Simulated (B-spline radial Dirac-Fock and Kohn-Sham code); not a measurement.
Compton profile of No⁶³⁺

System: the No⁶³⁺ ion, [Kr] 4d3.

Model: the impulse approximation on Dirac-Fock densities. Program: a radial finite-basis atomic code. pz is in atomic units of momentum; subshell profiles are per electron, for a selection of subshells; open shells are spread over both j values by their weights.

```csv
pz,J total,J 3d5/2,J 4s1/2,J 4p3/2,J 4d5/2
3.5,1.163,0.0216,0.0510,0.0542,0.0431
5,1.056,0.0216,0.0313,0.0454,0.0418
7.1,0.8767,0.0215,0.0153,0.0279,0.0361
10,0.6599,0.0208,0.0112,0.0104,0.0219
14,0.4748,0.0184,0.00898,0.00615,0.00673
21,0.2755,0.0113,0.00184,0.00337,0.00282
29,0.1477,0.00480,0.00122,0.000664,0.00201
42,0.06320,0.000959,0.000472,0.000448,0.000487
60,0.02490,0.000113,5.72e-05,0.000205,5.84e-05
85,0.009784,9.26e-06,3.71e-05,4.53e-05,4.66e-06
```

Question: What is the peak value J(0), and which subshell contributes most to it?

Answer: J(0) = 1.268. The 4p3/2 subshell gives the largest part, 18 %.

Mean momentum ⟨p⟩ by subshell (a.u.): 1s1/2 138, 2s1/2 49.0, 2p1/2 62.9, 2p3/2 46.8, 3s1/2 24.1, 3p1/2 28.6, 3p3/2 23.9, 3d3/2 28.5, 3d5/2 27.2, 4s1/2 14.5, 4p1/2 16.3, 4p3/2 14.5, 4d3/2 16.5, 4d5/2 16.0.

Values without a named source are computed, but for edge energies of neutral atoms, which are taken from tables.
